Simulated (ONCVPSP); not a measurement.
# PBE ONCV dataset for Pm (Z = 61), scalar-relativistic all-electron reference.

Input for ONCVPSP 4.0.1:

```
# ATOM AND REFERENCE CONFIGURATION
# atsym  z   nc   nv     iexc    psfile
  Pm 61.00    9    3        4      upf
#
#   n    l    f
    1    0    2.00
    2    0    2.00
    2    1    6.00
    3    0    2.00
    3    1    6.00
    3    2   10.00
    4    0    2.00
    4    1    6.00
    4    2   10.00
    4    3    5.00
    5    0    2.00
    5    1    6.00
#
# PSEUDOPOTENTIAL AND OPTIMIZATION
# lmax
    3
#
#   l,   rc,      ep,       ncon, nbas, qcut
    0    2.20    0.00    4    7    6.90
    1    1.85    0.00    4    8    4.40
    2    2.00    0.05    5    8    5.20
    3    0.85    0.00    4    9   13.90
#
# LOCAL POTENTIAL
# lloc, lpopt,  rc(5),   dvloc0
    4    5    0.70    0.00
#
# VANDERBILT-KLEINMAN-BYLANDER PROJECTORs
# l, nproj, debl
    0    2    4.00
    1    3    3.00
    2    2    1.90
    3    2    3.50
#
# MODEL CORE CHARGE
# icmod, fcfact, rcfact
    3    3.25    1.65
#
# LOG DERIVATIVE ANALYSIS
# epsh1, epsh2, depsh
   -4.00    5.00    0.02
#
# OUTPUT GRID
# rlmax, drl
    6.00    0.01
#
# TEST CONFIGURATIONS
# ncnf
    4
# nvcnf
#   n    l    f
    4
    4    3    5.00
    5    0    2.00
    5    1    6.00
    6    0    2.00
#
    4
    4    3    5.00
    5    0    2.00
    5    1    6.00
    6    0    1.00
#
    3
    4    3    4.00
    5    0    2.00
    5    1    6.00
#
    3
    4    3    6.00
    5    0    2.00
    5    1    6.00
#
```

Command:

```bash
oncvpsp.x < Pm.dat > Pm.out
```

Output (shortened: citation, most of the input echo, consistency checks and plot data are left out):

```
ONCVPSP  (Optimized Norm-Conservinng Vanderbilt PSeudopotential)
scalar-relativistic version 4.0.1

#   n    l    f        energy (Ha)
    1    0    2.00    -1.6551036E+03
    2    0    2.00    -2.6949923E+02
    2    1    6.00    -2.4070832E+02
    3    0    2.00    -5.9140994E+01
    3    1    6.00    -5.0102110E+01
    3    2   10.00    -3.7719626E+01
    4    0    2.00    -1.2142071E+01
    4    1    6.00    -9.1769370E+00
    4    2   10.00    -4.9904064E+00
    4    3    5.00    -5.5824822E-01
    5    0    2.00    -2.0230192E+00
    5    1    6.00    -1.3146606E+00

Reference configufation results
  iterations    29
  all-electron total energy (Ha)   -1.00199479D+04

Begin loop to  construct optimized pseudo wave functions
and semi-local pseudopoentials for all angular momenta

WARNING wellstate: moderately localized bound state found for n= 6 l=  0
WARNING scattering state with energy  0.05000000
WARNING will be used for the first projector

   Wellstate for l =  0  n =  7
     eigenvalue =   0.0500
     asymptotic potential =   0.5500
     half-point radius =  6.0456

Calculating optimized projector #   1

 for l=   0

    Fraction of norm inside rc  0.931631
    Optimizing pswf for qcut=   6.90 a_B^-1,  ecut=  23.78 Ha
    Residual kinetic energy error=  7.52D-08 Ha

    Energy error per electron        Cutoff
         Ha          eV             Ha
         0.01000     0.27211       10.36
         0.00100     0.02721       13.79
         0.00010     0.00272       16.58
         0.00001     0.00027       18.96

Calculating optimized projector #   2

 for l=   0

    Fraction of norm inside rc  0.070384
    Optimizing pswf for qcut=   6.90 a_B^-1,  ecut=  23.78 Ha
    Residual kinetic energy error=  5.03D-08 Ha

    Energy error per electron        Cutoff
         Ha          eV             Ha
         0.01000     0.27211        8.81
         0.00100     0.02721       13.00
         0.00010     0.00272       16.20
         0.00001     0.00027       18.89

   Wellstate for l =  1  n =  7
     eigenvalue =   1.6853
     asymptotic potential =   2.1853
     half-point radius =  3.2359

   Wellstate for l =  1  n =  8
     eigenvalue =   4.6853
     asymptotic potential =   5.1853
     half-point radius =  3.0719

Calculating optimized projector #   1

 for l=   1

    Fraction of norm inside rc  0.661364
    Optimizing pswf for qcut=   4.41 a_B^-1,  ecut=   9.71 Ha
    Residual kinetic energy error=  2.52D-03 Ha

    Energy error per electron        Cutoff
         Ha          eV             Ha
         0.01000     0.27211        4.43
         0.00100     0.02721       19.94
         0.00010     0.00272       56.53
         0.00001     0.00027       65.97

Calculating optimized projector #   2

 for l=   1

    Fraction of norm inside rc  0.069788
    Optimizing pswf for qcut=   4.41 a_B^-1,  ecut=   9.71 Ha
    Residual kinetic energy error=  5.15D-03 Ha

    Energy error per electron        Cutoff
         Ha          eV             Ha
         0.01000     0.27211        6.91
         0.00100     0.02721       14.94
         0.00010     0.00272       56.72
         0.00001     0.00027       73.66

Calculating optimized projector #   3

 for l=   1

    Fraction of norm inside rc  0.075276
    Optimizing pswf for qcut=   4.41 a_B^-1,  ecut=   9.71 Ha
    Residual kinetic energy error=  3.59D-02 Ha

    Energy error per electron        Cutoff
         Ha          eV             Ha
         0.01000     0.27211       13.24
         0.00100     0.02721       25.18
         0.00010     0.00272       61.24
         0.00001     0.00027       95.82

WARNING wellstate: moderately localized bound state found for n= 5 l=  2
WARNING scattering state with energy  0.05000000
WARNING will be used for the first projector

   Wellstate for l =  2  n =  6
     eigenvalue =   0.0500
     asymptotic potential =   0.5500
     half-point radius =  5.3588

   Wellstate for l =  2  n =  7
     eigenvalue =   1.9500
     asymptotic potential =   2.4500
     half-point radius =  3.6654

Calculating optimized projector #   1

 for l=   2

    Fraction of norm inside rc  0.146770
    Optimizing pswf for qcut=   5.21 a_B^-1,  ecut=  13.55 Ha
    Residual kinetic energy error=  5.33D-05 Ha

    Energy error per electron        Cutoff
         Ha          eV             Ha
         0.01000     0.27211        5.00
         0.00100     0.02721        6.94
         0.00010     0.00272       10.02
         0.00001     0.00027       37.04

Calculating optimized projector #   2

 for l=   2

    Fraction of norm inside rc  0.098239
    Optimizing pswf for qcut=   5.21 a_B^-1,  ecut=  13.55 Ha
    Residual kinetic energy error=  2.76D-04 Ha

    Energy error per electron        Cutoff
         Ha          eV             Ha
         0.01000     0.27211        6.77
         0.00100     0.02721        8.58
         0.00010     0.00272       55.35
         0.00001     0.00027       72.66

   Wellstate for l =  3  n =  6
     eigenvalue =   2.9418
     asymptotic potential =   3.4418
     half-point radius =  2.5096

Calculating optimized projector #   1

 for l=   3

    Fraction of norm inside rc  0.476382
    Optimizing pswf for qcut=  13.92 a_B^-1,  ecut=  96.84 Ha
    Residual kinetic energy error=  1.87D-02 Ha

    Energy error per electron        Cutoff
         Ha          eV             Ha
         0.01000     0.27211      129.83
         0.00100     0.02721      447.55
         0.00010     0.00272      515.81
         0.00001     0.00027      764.30

Calculating optimized projector #   2

 for l=   3

    Fraction of norm inside rc  0.042491
    Optimizing pswf for qcut=  13.92 a_B^-1,  ecut=  96.84 Ha
    Residual kinetic energy error=  6.63D-03 Ha

    Energy error per electron        Cutoff
         Ha          eV             Ha
         0.01000     0.27211       93.03
         0.00100     0.02721      146.37
         0.00010     0.00272      308.23
         0.00001     0.00027      479.62

Construct Vanderbilt / Kleinmman-Bylander projectors

B matrix Hermiticity error, ll=   0
   1   2   -1.6429E-04

  Orthonormal projector coefficients  1.6991E+01  2.6966E+00

B matrix Hermiticity error, ll=   1
   1   2   -2.7612E-04
   1   3    4.4262E-04
   2   3    1.5780E-04

  Orthonormal projector coefficients  2.4069E+01  5.0692E+00  1.5672E+00

B matrix Hermiticity error, ll=   2
   1   2    9.2546E-05

  Orthonormal projector coefficients  9.5285E+00  8.6844E-01

B matrix Hermiticity error, ll=   3
   1   2   -5.7883E-04

  Orthonormal projector coefficients -3.1904E+01 -1.0638E+01

Model core correction analysis
  based on d2Exc/dn_idn_j

d2excae - all-electron derivatives

   -1.794407D-02   -1.329470D-02   -1.050184D-02
   -1.329441D-02   -2.574342D-02   -2.267227D-02
   -1.050155D-02   -2.267219D-02   -2.322793D-02

d2excps - pseudofunction derivatives with no core correction

   -5.038467D-02   -2.048600D-02   -1.474165D-02
   -2.048620D-02   -2.840508D-02   -2.399283D-02
   -1.474187D-02   -2.399298D-02   -2.367862D-02

rms 2nd derivative error    1.155932E-02

rmatch, rhocmatch    1.0315    6.8886

Teter function model core charge with specified parameters

d2excps - pseudofunction derivatives with core correction

   -3.344244D-02   -1.408928D-02   -1.075958D-02
   -1.408928D-02   -2.061637D-02   -1.859082D-02
   -1.075950D-02   -1.859072D-02   -1.958855D-02

rms 2nd derivative error    5.910856E-03

Pseudoatom total energy  -68.076505

Diagnostic tests using Vanderbilt-Kleinman-Bylander pseudopotentials
  1 or more projectors used as specified by nproj input data

   l    rcore       rmatch      e in        delta e   norm test  slope test

   0   2.2050573   2.2720076  -2.0230192   0.0000002   1.0001085   1.0001056
   0   2.2050573   2.2720076   0.0500000   0.0000128   1.0001855   1.0001855

   1   1.8538664   1.9101538  -1.3146606  -0.0000049   1.0000994   1.0001158
   1   1.8538664   1.9101538   1.6853394   0.0000398   1.0003427   1.0003427
   1   1.8538664   1.9101538   4.6853393   0.0001581   1.0003973   1.0003973

   2   2.0037899   2.0646293   0.0500000   0.0000031   1.0000740   1.0000740
   2   2.0037899   2.0646293   1.9500000   0.0000181   1.0000433   1.0000433

   3   0.8518065   0.8776692  -0.5582482   0.0002056   1.0002750   1.0000708
   3   0.8518065   0.8776692   2.9417518  -0.0000467   1.0007769   1.0007769

 Testing for bound ghosts
   n   l    E NL Schr. Eq   E Basis Diag.   E Cutoff

       0                      -27.832241     39.12  WARNING - GHOST(-)
   1   0       -2.023019       -2.022967     39.12

       1                       -2.637618    114.92  WARNING - GHOST(-)
   2   1       -1.314666       -1.314535    114.92

   3   2       -0.500244       -0.493913     86.08

   4   3       -0.558043       -0.507077    679.10

 Testing for highly-localized positive-energy ghosts
       l    <radius>/rc     E Basis Diag.   E Cutoff

       0        0.611939        4.194509     39.12  WARNING - GHOST(+)

       2        0.249496        1.332740     86.08  WARNING - GHOST(+)

Test configuration 0

   n   l     f        eae           eps        diff
   1   0  2.0000-1655.10355093
   2   0  2.0000 -269.49922822
   2   1  6.0000 -240.70831965
   3   0  2.0000  -59.14099417
   3   1  6.0000  -50.10211002
   3   2 10.0000  -37.71962602
   4   0  2.0000  -12.14207123
   4   1  6.0000   -9.17693705
   4   2 10.0000   -4.99040636
   4   3  5.0000   -0.55824822   -0.55804265    2.06D-04
   5   0  2.0000   -2.02301919   -2.02301897    2.25D-07
   5   1  6.0000   -1.31466065   -1.31466558   -4.94D-06

    Total energies and differences
      AE_ref= -1.00199479D+04  AE_tst= -1.00199479D+04  dif=  0.00D+00
      PS_ref= -6.80765045D+01  PS_tst= -6.80765045D+01  dif=  0.00D+00
      PSP excitation error=  0.00D+00

Test configuration 1

   n   l     f        eae           eps        diff
   1   0  2.0000-1654.62048062
   2   0  2.0000 -269.01893311
   2   1  6.0000 -240.22769498
   3   0  2.0000  -58.66406066
   3   1  6.0000  -49.62510933
   3   2 10.0000  -37.24231527
   4   0  2.0000  -11.66406730
   4   1  6.0000   -8.69849714
   4   2 10.0000   -4.51128569
   4   3  5.0000   -0.07911754   -0.07907542    4.21D-05
   5   0  2.0000   -1.53879494   -1.53876490    3.00D-05
   5   1  6.0000   -0.83317548   -0.83308939    8.61D-05
   6   0  2.0000   -0.13017728   -0.13011565    6.16D-05

    Total energies and differences
      AE_ref= -1.00199479D+04  AE_tst= -1.00205662D+04  dif= -6.18D-01
      PS_ref= -6.80765045D+01  PS_tst= -6.86944764D+01  dif= -6.18D-01
      PSP excitation error= -3.63D-04

Test configuration 2

   n   l     f        eae           eps        diff
   1   0  2.0000-1654.84206481
   2   0  2.0000 -269.23945491
   2   1  6.0000 -240.44835770
   3   0  2.0000  -58.88320793
   3   1  6.0000  -49.84428540
   3   2 10.0000  -37.46161838
   4   0  2.0000  -11.88371309
   4   1  6.0000   -8.91833773
   4   2 10.0000   -4.73143928
   4   3  5.0000   -0.29959367   -0.29940667    1.87D-04
   5   0  2.0000   -1.76174429   -1.76167817    6.61D-05
   5   1  6.0000   -1.05558697   -1.05549167    9.53D-05
   6   0  1.0000   -0.30540533   -0.30531820    8.71D-05

    Total energies and differences
      AE_ref= -1.00199479D+04  AE_tst= -1.00203499D+04  dif= -4.02D-01
      PS_ref= -6.80765045D+01  PS_tst= -6.84786115D+01  dif= -4.02D-01
      PSP excitation error=  4.46D-05

Test configuration 3

   n   l     f        eae           eps        diff
   1   0  2.0000-1655.74168142
   2   0  2.0000 -270.15970965
   2   1  6.0000 -241.36550581
   3   0  2.0000  -59.83169202
   3   1  6.0000  -50.79213148
   3   2 10.0000  -38.40700721
   4   0  2.0000  -12.81374411
   4   1  6.0000   -9.84238794
   4   2 10.0000   -5.64477781
   4   3  4.0000   -1.16325743   -1.17137477   -8.12D-03
   5   0  2.0000   -2.54574583   -2.54797919   -2.23D-03
   5   1  6.0000   -1.80219593   -1.80250574   -3.10D-04

    Total energies and differences
      AE_ref= -1.00199479D+04  AE_tst= -1.00190954D+04  dif=  8.52D-01
      PS_ref= -6.80765045D+01  PS_tst= -6.72221435D+01  dif=  8.54D-01
      PSP excitation error= -1.91D-03

Test configuration 4

sratom: WARNING failed to converge
run_config: WARNING  for AE atom,
 WARNING no output for configuration 5
run_config: WARNING self-consistency failed to converge
```

Note: ghosts flagged at negative energy: s at -757.4 eV, p at -71.8 eV; GHOST(+) flagged for d at 36.3 eV, s at 114.1 eV. A true bound ghost makes a file unfit for plane-wave use.

The run took about 9.8 s on one core of a shared server CPU.
